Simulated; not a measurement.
The structure below was handed to an optimiser as a first guess. Ga(Me)2 (intended: SMILES [CH3][Ga][CH3]), torsions set: C2-Ga1-C6-H7 = 0 deg, C6-Ga1-C2-H3 = 90 deg.

```xyz
9

Ga     0.7140    -0.1124     0.8562
C      1.4229     0.1982    -1.1631
H      1.5350     1.2601    -1.3920
H      0.7501    -0.2435    -1.8987
H      2.4000    -0.2833    -1.2503
C     -1.4211    -0.2020     1.1767
H     -1.9301    -0.0713     0.2174
H     -1.7304     0.6075     1.8436
H     -1.7402    -1.1531     1.6102
```
Charge 0, spin multiplicity 2.

Level of theory: PBE/def2-TZVP, unrestricted.

After 35 energy evaluations the energy has fallen by 0.206 eV and the intended bonds are there. The end point (C1): minimum. The set torsions now read -50, 68°.

Final geometry:
```xyz
9

Ga     0.6631     0.1338     0.8192
C      1.3577     0.0705    -1.0751
H      1.0011     0.9703    -1.6016
H      0.9384    -0.8132    -1.5812
H      2.4519     0.0376    -1.1273
C     -1.3236    -0.0641     1.1173
H     -1.8562     0.6378     0.4567
H     -1.6192     0.1165     2.1569
H     -1.6130    -1.0890     0.8350
```

At the end point <S²> = 0.75. Bonds are judged by distance (1.2 times the sum of covalent radii, 1.32 for bridging hydrogen, 1.5 where pieces are held stiffly; atoms across a flat four-ring of two O, N, S or halogen bridges, and doubly bridged s-block atoms, are not joined).
